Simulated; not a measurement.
`[SiH3]O[SiH2][GaH2]` + arsine → `[GaH2][AsH2]` + disiloxane at 500 K and 1 bar (cleavage of the Ga–Si bond).

Program: an electronic-structure code. Geometries: PBE0-D4/def2-TZVP. ΔE: electronic, gas phase. CCSD(T)/CBS adds triple-zeta CCSD(T) − MP2 to the extrapolated MP2 energy (def2 sets, frozen cores). For As, Ga outer-core shells are correlated without core-valence functions, which leaves a few kJ/mol of doubt a bond. Scalar relativity is left out up to krypton. One conformer a species, not always the lowest.

| species | CCSD(T)/CBS energy (Eh) | H − E (kJ/mol) | S (J/(mol·K)) |
| --- | --- | --- | --- |
| `[SiH3]O[SiH2][GaH2]` | -2581.53792 | 212.6 | 445.5 |
| `[AsH3]` | -2236.79077 | 76.6 | 245.1 |
| `[GaH2][AsH2]` | -4161.33979 | 107.4 | 346.0 |
| `[SiH3]O[SiH3]` | -657.01000 | 183.5 | 386.0 |

H − E and S are ideal-gas, rigid-rotor, harmonic terms from PBE0-D4/def2-TZVP, for one conformer and one mirror image of each species. 1 Eh = 2625.50 kJ/mol, R = 8.31446 J/(mol·K).

By hand: ΔE, ΔH, ΔS and ΔG.

ΔE = (-4161.33979) + (-657.01000) − (-2581.53792) − (-2236.79077) = -0.02110 Eh = -55.4 kJ/mol. Δ(H − E) = 107.4 + 183.5 − 212.6 − 76.6 = 1.7, so ΔH = -53.7 kJ/mol. ΔS = 346.0 + 386.0 − 445.5 − 245.1 = 41.4 J/(mol·K). ΔG = -53.7 − 500 × (41.4)/1000 = -74.4 kJ/mol.

By hand: the equilibrium constant, and the temperature at which ΔG would vanish if ΔH and ΔS stayed fixed.

log₁₀ K = −ΔG/(RT ln 10) = 7.8. ΔH and −TΔS have one sign here, so there is no such temperature.

TΔS isn't small against ΔH here. A doubt of 5 kJ/mol in ΔE shifts log₁₀ K by 0.5 here. Other conformers and mirror images would add mixing entropy, several J/(mol·K) or more a flexible species. Modes under 60 cm⁻¹, often nearly free rotors, make the harmonic entropy too high. These are equilibria of isolated gas molecules and say nothing of rates. Largest T1 diagnostic: 0.013 (customary marks: 0.02 for closed shells, 0.045 for open ones).

Wall times of runs on species here (4 to 11 atoms): PBE0-D4/def2-TZVP relaxation (4 runs), 1.4 to 54 s each; PBE0-D4/def2-TZVP vibrational analysis (4 runs), 4.7 s to 2.3 min each. They ran on 2 to 4 threads of various AMD EPYC, Arm Neoverse and Intel Xeon processors (where recorded). Some hosts were shared, so the times are rough. The program was a development build.
